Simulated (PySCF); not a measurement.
A series of derivatives of [SiH3]N([SiH3])[SiH2]S

Parent skeleton `[SiH3:1][N:2]([SiH3:3])[SiH2:4][SH:5]`; one hydrogen on atom 4 is replaced by X. Hydrogens on one atom are averaged.

Level of theory: geometry from GFN2-xTB, NMR shieldings at PBE0/pcSseg-1/GIAO, in PySCF 2.14.0 with density-fitted response routines (one conformer, equivalent nuclei averaged, non-relativistic Hamiltonian, in vacuum).

Shifts are taken against calculated references (same method and geometry level): ²⁹Si (σ = 349.16 ppm) and ¹H (σ = 31.72 ppm) vs TMS; NH3 for ¹⁵N (σ = 267.73 ppm); ³³S (σ = 503.73 ppm) vs CS2.

Parent (X = H): Si1/Si3 -44.9, N2 11.0, Si4 -16.9, S5 -214.0, H(Si1)/H(Si3) 4.81, H(Si4) 5.38, H(S5) 0.46 ppm. Effects are Δδ = δ(X) − δ(H), positive for deshielding.

Question: Order these by the shift of H(S5), most shielded first.
A. X = NH2
B. X = NHCH3
C. X = vinyl
D. X = CH2CN

Answer: C (-0.36 ppm), D (-0.06 ppm), B (+0.26 ppm), A (+0.45 ppm).

Question: Order these by the shift of N2, most shielded first.
A. X = CN
B. X = NH2
C. X = isopropenyl
D. X = vinyl
E. X = CH3
F. X = NHCH3

Answer: A (-19.4 ppm), D (-17.6 ppm), C (-11.5 ppm), B (-3.3 ppm), F (-1.1 ppm), E (+4.0 ppm).

Question: Order these by the shift of Si1/Si3, most shielded first.
A. X = CN
B. X = isopropenyl
C. X = NMe2
D. X = NHCH3

Answer: B (-8.8 ppm), C (-7.1 ppm), D (-5.0 ppm), A (-2.3 ppm).

Experimental scales use liquid or dissolved standards, which lie at an offset from isolated NH3 (liquid NH3: subtract about 20 ppm). Unscaled 15N shifts of sp2 nitrogen come out 20 to 40 ppm too high even then.

Time and hardware: 10 timed runs behind this (PBE0/pcSseg-1 NMR shielding; inputs of 14 to 22 atoms) needed 22 s to 3.1 min of wall time each (median 1.8 min), on one thread of various Arm Neoverse and Intel Xeon processors. The hosts were shared with other jobs.
